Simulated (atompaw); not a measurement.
astatine (At): PAW (atompaw) pseudisation with PBE, scalar-relativistic reference atom.

At (Z = 85), PAW, made with atompaw 4.2.0.5 (PBE, scalar-relativistic). Core [Xe] 4f14, reference 5d10 6s2 6p3.5 (charge +1.5). Waves: 6s (bound): rc 1.70 bohr; 6s channel at 0.25 Ry: rc 1.98 bohr; 6p (bound): rc 2.50 bohr; 6p channel at -1 Ry: rc 2.50 bohr; 5d (bound): rc 1.75 bohr; 5d channel at -0.45 Ry: rc 2.50 bohr. Local part: bessel scheme, radius 2.10 bohr. Core correction: smooth core density matched at 1.25 bohr. Augmentation charge: sinc compensation charge, radius 2.15 bohr; PAW radius 2.50 bohr; waves and projectors: custom rrkj gramschmidtortho.

Task: Does the generator finish with these settings?

Result: Yes, a potential is produced.

Task: Estimate the cutoffs (Ry, on a coarse ladder) from which the occupation-weighted sum of valence levels, in a spherical-Bessel basis at the reference potential, stays within 10 and 1 mRy of its value at 400 Ry.

Result: 50 Ry and 80 Ry.

Task: What does a ghost test show?

Result: No extra level below or beside the all-electron valence levels (s, p, d, f tested).

Task: Is the overlap operator S = 1 + Σ q|β⟩⟨β| positive definite (Bessel basis up to 400 Ry)?

Result: Yes: its lowest eigenvalue is 0.12 (s channel).

Task: Which valence shell sets the plane-wave cutoff?

Result: 5d: its level needs 50 Ry to come within 1 mRy, against 25 Ry for 6s.

The atompaw run behind this took 23 s of wall time on one thread (processor not recorded).
